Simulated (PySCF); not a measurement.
A ladder of Hamiltonians for Fr⁸¹⁺ (francium, charge +81)

Occupied: 1s1/2, 2s1/2, 2p1/2. Hartree-Fock calculated with PySCF 2.14 in an even-tempered Gaussian basis (15 s from 25 bohr⁻², ratio 2.7; 13 p from 30 bohr⁻², ratio 2.7), Gaussian nucleus throughout. NR is non-relativistic, sf-X2C the spin-free one-electron X2C Hamiltonian, X2C adds the bare one-electron spin-orbit term, X2C-SNSO screens it by Boettger's factors, DC is four-component Dirac-Coulomb, and the Gaunt and Breit terms are added at first order (total energies over the DC spinors, levels after relaxing the spinors in that mean field). QED terms are absent. Levels marked empty are virtual spinors of this ion.

```tsv
level (eV)	X2C	X2C-SNSO
1s1/2	-111653.6	-111658.0
2s1/2	-27481.6	-27482.8
2p1/2	-27184.3	-27116.3
2p3/2 (empty)	-23577.3	-23596.0
3s1/2 (empty)	-11445.1	-11445.4
```

Problem. Where do the four-component calculations put these levels?

Solution. 1s1/2: DC -111777.7, DC+Gaunt -111418.1, DC+Breit -111429.6; 2s1/2: DC -27501.5, DC+Gaunt -27461.8, DC+Breit -27465.4; 2p1/2: DC -27139.5, DC+Gaunt -27058.5, DC+Breit -27066.7; 2p3/2 (empty): DC -23600.3, DC+Gaunt -23565.0, DC+Breit -23573.2; 3s1/2 (empty): DC -11450.2, DC+Gaunt -11439.1, DC+Breit -11440.7 (eV).

```csv
Hamiltonian,E (hartree),E − E(DC) (hartree),CPU seconds
X2C,-12573.6703,3.6158,0.35
X2C-SNSO,-12568.6139,8.6722,0.35
DC,-12577.2861,0.0000,15
DC+Gaunt,-12559.2029,18.0831,26
DC+Breit,-12560.0982,17.1878,85
```

Weight of the small component: 1s1/2 0.112, 2s1/2 0.0275, 2p1/2 0.0275, 2p3/2 0.0239, 3s1/2 0.0114.

Koopmans' value for the highest occupied level at DC+Breit: 27066.7 eV, against an ionisation energy of 27060 ± 160 eV (theoretical estimate listed by NIST; NIST Atomic Spectra Database, ionization energies); the former lacks relaxation, correlation, QED and recoil.

The whole ladder took 130 s of wall time on 1 thread of Intel(R) Xeon(R) Platinum 8259CL CPU @ 2.50GHz (shared host), launched as `OMP_NUM_THREADS=1 python relrun2.py TASK.json OUT` (a driver that calls PySCF for each Hamiltonian).
